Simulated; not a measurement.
Basis sets compared for cis-[Co(NCS)2(en)2]+ (C6H16CoN6S2⁺). Charge 1, multiplicity 1. Geometry PBE-D4/def2-SVP. The program on 2 threads of AMD EPYC 7R13 on a shared host and a share (18 GiB) of an NVIDIA H100 80GB HBM3; times are rough, and most runs start from earlier orbitals.

Cartesian coordinates in Å:
```
Co 0.2255 0.0333 0.1245
N 1.9976 -0.4693 -0.3217
C 3.1140 -0.0351 -0.0921
S 4.6076 0.4602 0.1431
N 0.6869 0.8951 1.7489
C 1.6161 0.8286 2.5371
S 2.7748 0.8107 3.6265
N -0.3199 -1.0313 -1.5294
C -0.1728 -2.4717 -1.1729
C -0.6612 -2.6612 0.2556
N 0.0517 -1.6708 1.0929
H -1.2617 -0.8541 -1.9115
H 0.3499 -0.8068 -2.2801
H -0.7091 -3.1367 -1.8804
H 0.9084 -2.7062 -1.2297
H -1.7521 -2.4673 0.3329
H -0.4910 -3.7028 0.6010
H 1.0428 -1.9391 1.2184
H -0.3490 -1.5796 2.0379
N 0.4921 1.7511 -0.7959
C -0.8121 2.4146 -1.0192
C -1.6568 2.1681 0.2220
N -1.6648 0.7026 0.4975
H 1.0578 2.2740 -0.1056
H 1.0620 1.6873 -1.6520
H -0.7012 3.5015 -1.2180
H -1.2854 1.9661 -1.9184
H -1.1823 2.6550 1.0967
H -2.6804 2.5801 0.1092
H -2.4341 0.2478 -0.0178
H -1.8535 0.5561 1.5002
```

Single mean-field runs in def2-TZVP are fitted with def2-universal-jkfit. The restricted singlet is unstable towards broken spin symmetry in Hartree–Fock (as tested in another run); at PBE-D4/def2-SVP, PBE-D4/def2-TZVP, PBE0-D4/def2-SVP, PBE0-D4/def2-TZVP this wasn't settled.

| level | functions | energy (Eh) | HOMO (eV) | LUMO (eV) | wall time |
| --- | --- | --- | --- | --- | --- |
| PBE-D4/def2-SVP | 315 | -2743.8075 | -7.99 | -6.45 | 2.3 s |
| PBE0-D4/def2-SVP | 315 | -2743.8695 | -9.08 | -5.57 | 2.2 s |

(1) Estimate the rows for PBE-D4/def2-TZVP (with forces), PBE0-D4/def2-TZVP (with forces).

Answers

(1) 
```csv
level,functions,energy (Eh),HOMO (eV),LUMO (eV),wall time
PBE-D4/def2-TZVP (with forces),587,-2744.8958,-8.14,-6.59,4.6 s
PBE0-D4/def2-TZVP (with forces),587,-2744.9429,-9.18,-5.64,5 s
```
